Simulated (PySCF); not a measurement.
## How exact exchange moves a shielding

Molecule: SMILES C=C(C)O[SiH3], C$_{3}$H$_{8}$OSi.

Structure with atom numbers: `[CH2:1]=[C:2]([CH3:3])[O:4][SiH3:5]`. Hydrogens are named by the atom that carries them. Ha(C1) is cis to C3; Hb(C1) is trans to C3.

GIAO shieldings (ppm, equivalent atoms averaged) in PySCF 2.14.0 with density-fitted response routines on the PBE0-D3(BJ)/def2-SVP geometry, basis pcSseg-2, gas phase, non-relativistic:

| functional | exact exchange (%) | σ(C1) | σ(C3) | σ(O4) | σ(Si5) |
| --- | --- | --- | --- | --- | --- |
| BLYP | 0 | 86.9 | 149.7 | 195.0 | 360.0 |
| BP86 | 0 | 89.8 | 154.1 | 199.3 | 366.1 |
| PBE | 0 | 90.0 | 154.4 | 198.4 | 367.1 |
| B3LYP | 20 | 88.7 | 154.2 | 207.3 | 371.8 |
| PBE0 | 25 | 92.3 | 159.4 | 213.0 | 382.2 |
| BHandHLYP | 50 | 92.4 | 159.8 | 223.5 | 390.6 |
| HF | 100 | 101.2 | 168.0 | 247.6 | 427.0 |

Problem. Fit each shielding as a line in the percentage of exact exchange.

Solution. σ(C1) = 88.3 + 0.12 x (rms 1.5 ppm); σ(C3) = 152.9 + 0.15 x (rms 1.9 ppm); σ(O4) = 198.0 + 0.50 x (rms 1.6 ppm); σ(Si5) = 363.5 + 0.62 x (rms 3.3 ppm). The functionals also differ in their semilocal parts, which the line can't hold; Hartree–Fock has no correlation at all.

Problem. What does the line predict for mPW1PW91 (25 %), and what does the run give?

Solution. σ(C1): 91.3 predicted, 91.4 computed; σ(C3): 156.7 predicted, 158.8 computed; σ(O4): 210.5 predicted, 212.9 computed; σ(Si5): 379.0 predicted, 381.3 computed ppm.

Time and hardware: 8 timed runs behind this (inputs of 13 atoms) took 21 to 55 s of wall time each (median 38 s), on one thread of Arm Neoverse V1 or Arm Neoverse V2. For example: HF/pcSseg-2 NMR shielding, 21 s; B3LYP/pcSseg-2 NMR shielding, 35 s; PBE0/pcSseg-2 NMR shielding, 37 s; mPW1PW91/pcSseg-2 NMR shielding, 38 s; PBE/pcSseg-2 NMR shielding, 54 s; BP86/pcSseg-2 NMR shielding, 55 s. This isn't a like-for-like benchmark. The hosts were shared, so the times are rough.
